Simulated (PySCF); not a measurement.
**The 5-electron isoelectronic series, non-relativistic**

Calculated with PySCF 2.14 from differences of total energies of unrestricted determinants, without spin-orbit coupling. Each ion has its own even-tempered basis scaled to its charge (17s10p5d5f4g for the first); frozen: nothing. Ionisation energies in eV, correlation energies of the ion in mhartree.

```json
{"ion": "Yb⁶⁵⁺", "configuration": "[He] 2s2 2p1 (2P)", "UHF": "15237.5", "LDA": "15228.0", "PBE": "15238.8", "PBE0": "15238.7", "r2SCAN": "15241.5", "MP2 (all electrons)": "15234.2", "E_corr MP2": "-371.9", "NIST (with spin-orbit, Breit and QED)": "16570 ± 30 (t)"}
{"ion": "Hf⁶⁷⁺", "configuration": "[He] 2s2 2p1 (2P)", "UHF": "16162.0", "LDA": "16152.1", "PBE": "16163.2", "PBE0": "16163.1", "r2SCAN": "16166.0", "MP2 (all electrons)": "16158.5", "E_corr MP2": "-379.2", "NIST (with spin-orbit, Breit and QED)": "17680 ± 40 (t)"}
{"ion": "Ta⁶⁸⁺", "configuration": "[He] 2s2 2p1 (2P)", "UHF": "16634.4", "LDA": "16624.3", "PBE": "16635.7", "PBE0": "16635.6", "r2SCAN": "16638.5", "MP2 (all electrons)": "16630.9", "E_corr MP2": "n/a", "NIST (with spin-orbit, Breit and QED)": "18250 ± 50 (t)"}
{"ion": "W⁶⁹⁺", "configuration": "[He] 2s2 2p1 (2P)", "UHF": "17113.6", "LDA": "17103.4", "PBE": "17114.9", "PBE0": "17114.8", "r2SCAN": "17117.8", "MP2 (all electrons)": "17110.0", "E_corr MP2": "-386.3", "NIST (with spin-orbit, Breit and QED)": "18872 ± 3 (s)"}
{"ion": "Os⁷¹⁺", "configuration": "[He] 2s2 2p1 (2P)", "UHF": "18092.5", "LDA": "18081.9", "PBE": "18093.8", "PBE0": "18093.7", "r2SCAN": "18096.7", "MP2 (all electrons)": "18088.8", "E_corr MP2": "-393.7", "NIST (with spin-orbit, Breit and QED)": "20030 ± 60 (t)"}
{"ion": "Pt⁷³⁺", "configuration": "[He] 2s2 2p1 (2P)", "UHF": "19098.6", "LDA": "19087.6", "PBE": "19099.9", "PBE0": "19099.8", "r2SCAN": "19102.9", "MP2 (all electrons)": "19094.7", "E_corr MP2": "-401.1", "NIST (with spin-orbit, Breit and QED)": "21280 ± 90 (t)"}
{"ion": "Hg⁷⁵⁺", "configuration": "[He] 2s2 2p1 (2P)", "UHF": "20131.9", "LDA": "20120.6", "PBE": "20133.2", "PBE0": "20133.1", "r2SCAN": "20136.3", "MP2 (all electrons)": "20127.9", "E_corr MP2": "-408.3", "NIST (with spin-orbit, Breit and QED)": "22580 ± 100 (t)"}
{"ion": "Pb⁷⁷⁺", "configuration": "[He] 2s2 2p1 (2P)", "UHF": "21192.4", "LDA": "21180.7", "PBE": "21193.7", "PBE0": "21193.6", "r2SCAN": "21196.9", "MP2 (all electrons)": "21188.3", "E_corr MP2": "-415.7", "NIST (with spin-orbit, Breit and QED)": "23940 ± 120 (t)"}
{"ion": "Po⁷⁹⁺", "configuration": "[He] 2s2 2p1 (2P)", "UHF": "22280.1", "LDA": "22268.1", "PBE": "22281.5", "PBE0": "22281.3", "r2SCAN": "22284.7", "MP2 (all electrons)": "22275.9", "E_corr MP2": "-423.1", "NIST (with spin-orbit, Breit and QED)": "25360 ± 140 (t)"}
{"ion": "Rn⁸¹⁺", "configuration": "[He] 2s2 2p1 (2P)", "UHF": "23395.1", "LDA": "23382.6", "PBE": "23396.4", "PBE0": "23396.3", "r2SCAN": "23399.7", "MP2 (all electrons)": "23390.7", "E_corr MP2": "-430.3", "NIST (with spin-orbit, Breit and QED)": "26830 ± 160 (t)"}
```

Each ion has its own basis, so a series isn't perfectly smooth.

NIST values marked (s) are semi-empirical, (t) theoretical. Open shells are high-spin determinants of the terms that Hund's rules give.

MP2 underrates the 2s², 2p² near-degeneracy of four-electron ions.

All relativistic terms are absent from the calculated values; where these lie close to NIST, scalar and spin-orbit shifts of opposite sign can cancel.
